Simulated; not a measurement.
Cartesian coordinates in Å:
```
N -0.800 -0.220 -1.254
C 0.502 -0.540 -0.824
F 1.367 0.240 -1.551
F 0.891 -1.823 -1.144
N 0.622 -0.360 0.550
Si -0.261 0.871 1.404
H -1.468 -0.907 -0.932
H -0.840 -0.127 -2.259
H 1.462 -0.755 0.940
H 0.375 0.902 2.746
H -1.693 0.513 1.557
H -0.157 2.207 0.767
```

The species carries charge 0 and has multiplicity 1.

Problem. List the ωB97M-V/def2-TZVPP orbital energies in eV. (Best estimate.)

Solution. The program gave: Occupied: -1807.28, -677.66, -677.64, -395.15, -394.74, -287.41, -148.31, -102.45, -102.41, -102.40, -37.83, -36.01, -29.33, -27.45, -21.26, -19.03, -18.86, -18.08, -17.36, -16.14, -15.18, -14.72, -14.09, -13.80, -13.39, -12.52, -12.11, -11.01, -10.29. Lowest empty: 1.93, 2.75, 3.25, 3.36, 3.47, 3.96, 4.17, 5.80.

Wall time of a run on this molecule (12 atoms): wB97M-V/def2-TZVPP single point, 24 s. It ran on 4 threads of Intel Xeon at 2.5 GHz. The host was shared, and the program was a development build.
